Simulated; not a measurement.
Relaxed structures of C2H5BO, singlet (PBE0-D4/def2-TZVP; forces vanish, vibrations not checked; lower isomers may exist, and structures with a doubtful reference or unclear bonds are left out; Å). Program: an electronic-structure code. Basis: def2-TZVPP. Cores are frozen in the correlated methods.

Question: Rank them by CCSD(T) energy, lowest first, and give each one's height above the lowest. Links in brackets join atoms within 1.22 times the sum of their covalent radii (1.1 for two metals). (To be estimated.)
A.
C₂H₅BO ([OH][CH]1[BH][CH2]1)
```
9
angstrom
B -0.1647 0.7910 -0.1736
C -0.2032 -0.2125 0.9753
C 0.3263 -0.6337 -0.4072
O 1.6755 -0.9086 -0.6395
H -0.2143 1.9245 -0.5116
H 1.8781 -1.7615 -0.2434
H 0.5245 0.0412 1.7492
H -1.0617 -0.7482 1.3649
H -0.3761 -1.3086 -0.9037
```
B.
C₂H₅BO ([CH2][BH][CH][OH])
```
9
angstrom
B 0.4602 0.3277 0.3526
C -0.6115 0.0261 1.2925
C 0.8104 -0.8528 -0.5084
O 1.7295 -0.8911 -1.4423
H 1.0517 1.3677 0.2127
H 2.1544 -0.0218 -1.4899
H -1.0308 0.7234 2.0141
H -1.0770 -0.9575 1.3310
H 0.3142 -1.8211 -0.4327
```
C.
C₂H₅BO ([BH2][CH2][CH][O])
```
9
angstrom
B -0.6271 1.1228 -0.2369
C 0.0355 -0.0427 0.5528
C 0.7095 -1.0613 -0.3059
O 1.8721 -1.3482 -0.2342
H -0.8228 2.1747 0.2936
H -1.0020 0.9514 -1.3605
H 0.6626 0.2548 1.3942
H -0.8797 -0.5155 0.9643
H 0.0519 -1.5360 -1.0674
```

Answer: By the calculation: C (0.000 eV), B (0.846 eV), A (1.240 eV). Heights count from the lowest.

T1 diagnostic: at most 0.020. The restricted Hartree–Fock reference is unstable towards an unrestricted one at one or more of these structures. A large double-excitation amplitude points to some diradical character; no triplet was computed.

For scale, one of the runs: CCSD(T)/def2-TZVPP, 194 basis functions, launched by `dft run in.yaml --threads 2 --pin off --events-out ev --progress --plain --max-ram 4352MiB`. Hardware: 2 CPU threads of an Arm Neoverse V2, shared host. Wall time 70 s; peak host memory 2.3 GiB.
